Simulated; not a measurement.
The numbers below are computed, except where a source is named.
Species: Cu4+. Configuration: [Ne] 3s2 3p5.75 3d7 4d0.25 (fractional occupations, a model configuration). Code: a radial shooting solver on a logarithmic mesh with Libxc functionals. Model: scalar-relativistic Kohn-Sham, Wu-Cohen GGA, spin-polarised, spherical densities, finite nucleus; open shells are filled with parallel spins first; Fermi nuclear charge, rms radius 3.8823 fm.

Normalised radial functions P(r) = r R(r), r in bohr:

r	3s up	4s down	4d up
0.006744	0.2143	0.0810	0.0000
0.01014	0.2869	0.1085	0.0001
0.01525	0.3616	0.1366	0.0003
0.02293	0.4111	0.1553	0.0010
0.03449	0.3843	0.1448	0.0031
0.05186	0.2122	0.0790	0.0090
0.07799	-0.1413	-0.0554	0.0244
0.1173	-0.5645	-0.2143	0.0599
0.175	-0.7093	-0.2609	0.1271
0.2631	-0.2012	-0.0504	0.2289
0.3957	0.7877	0.3203	0.3217
0.595	1.3414	0.3998	0.3095
0.8948	0.9657	-0.0910	0.1057
1.346	0.3287	-0.7118	-0.2674
2.024	0.0442	-0.7813	-0.6107
3.043	0.0016	-0.3440	-0.6087
4.576	0.0000	-0.0505	-0.2723
6.882	0.0000	-0.0016	-0.0392

3s up: eigenvalue -189.08 eV, 2 radial nodes at r = 0.0677, 0.288 bohr, <r> = 0.697 bohr, 90 % of the charge inside 1.04 bohr. 4s down (empty): eigenvalue -48.314 eV, 3 radial nodes at r = 0.0673, 0.279, 0.847 bohr, <r> = 1.90 bohr, 90 % of the charge inside 2.74 bohr. 4d up: eigenvalue -26.004 eV, 1 radial node at r = 1.02 bohr, <r> = 2.76 bohr, 90 % of the charge inside 4.08 bohr.

Cost: the run behind this took 0.19 s of wall time on one thread (processor not recorded).
